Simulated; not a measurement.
Computed with an electronic-structure code on PBE0-D4/def2-TZVP structures; ΔE is electronic, products minus reactants. CCSD(T)/CBS is the MP2 limit (def2-TZVPP, def2-QZVPP) plus CCSD(T) − MP2 in def2-TZVPP, frozen cores. This one scheme is used for every species. Functionals use def2-TZVPP. For Se outer-core shells are correlated without core-valence functions, which leaves a few kJ/mol of doubt a bond. Scalar relativity is left out up to krypton. One conformer a species, not always the lowest.

Consider the formal exchange of groups at a C–O bond: `CO[SiH2][Se]C` + `N[SiH](O)F` → `C[Si](N)(O)F` + `C[Se][SiH2]O`.

`CO[SiH2][Se]C`:

Cartesian coordinates in Å:
```
C -1.159 1.545 0.434
O -0.698 0.806 1.541
Si 0.424 -0.383 1.422
Se -0.081 -2.030 -0.053
C 0.684 -1.199 -1.654
H -1.848 2.309 0.797
H -1.691 0.902 -0.275
H -0.334 2.042 -0.091
H 1.721 0.192 0.964
H 0.506 -0.985 2.769
H 0.814 -1.995 -2.385
H 1.651 -0.760 -1.417
H 0.010 -0.444 -2.052
```

`N[SiH](O)F`:

Z-matrix (Å, degrees):
```
Si
O 1 1.629
F 1 1.596 2 112.6
N 1 1.699 2 110.7 3 116.3
H 1 1.474 2 104.5 3 -115.6
H 2 0.959 1 117.0 3 -71.5
H 4 1.007 1 120.5 2 -153.1
H 4 1.006 1 121.6 2 56.5
```

`C[Si](N)(O)F`:

Z-matrix (Å, degrees):
```
C
Si 1 1.848
H 1 1.092 2 110.8
H 1 1.093 2 111.1 3 -120.3
H 1 1.092 2 110.7 3 120.3
N 2 1.691 1 110.6 3 63.5
O 2 1.638 1 115.0 3 -56.4
F 2 1.610 1 106.1 3 -172.5
H 6 1.006 2 121.6 1 -163.9
H 6 1.005 2 122.5 1 38.4
H 7 0.958 2 116.5 1 -92.6
```

`C[Se][SiH2]O`:

Cartesian coordinates in Å:
```
C 1.111 -0.037 -1.407
Se 0.606 1.509 -0.316
Si -0.592 0.367 1.210
O -1.880 -0.371 0.492
H 0.217 -0.527 -1.786
H 1.714 -0.729 -0.823
H 1.698 0.349 -2.238
H -1.017 1.378 2.209
H 0.238 -0.687 1.859
H -2.095 -1.253 0.800
```

Question: Is it downhill or uphill in electronic energy at CCSD(T)/CBS, and by how much? (An estimate is asked.)

Answer: Computed: Downhill: ΔE = -1.05 eV.

Question: What do these levels give: PBE0-D4, ωB97X-V, ωB97M-V, MP2/def2-TZVPP, HF/def2-QZVPP, MP2/def2-QZVPP? (Estimate.)

Answer: Computed: PBE0-D4 -1.05, ωB97X-V -1.00, ωB97M-V -1.06, MP2/def2-TZVPP -1.07, HF/def2-QZVPP -0.93, MP2/def2-QZVPP -1.09 eV.

Largest T1 diagnostic among the species: 0.011.

From PBE to PBE0 (25 % exact exchange), in def2-TZVPP and without D4, ΔE moves by −0.03 eV. In def2-TZVPP, CCSD(T) changes the Hartree–Fock value by −0.08 eV (the triples alone add +0.00 eV) and MP2 changes it by −0.14 eV.

Wall-clock times of runs on species here (8 to 13 atoms): PBE0-D4/def2-TZVPP single point (4 runs), 1.4 to 2.5 s each on 2 to 4 threads, plus one NVIDIA H100 GPU for one of the runs; B97M-V/def2-TZVPP single point (2 runs), 3.4 to 8.1 s each on 2 to 4 threads; CCSD(T)/def2-QZVPP single point, 13 s on one NVIDIA H100 GPU, with 2 threads; PBE0-D4/def2-TZVP vibrational analysis (2 runs), 73 to 80 s each on 2 to 4 threads. They ran on various AMD EPYC, Arm Neoverse and Intel Xeon processors. The hosts and some GPUs were shared with other jobs. The program was a development build.
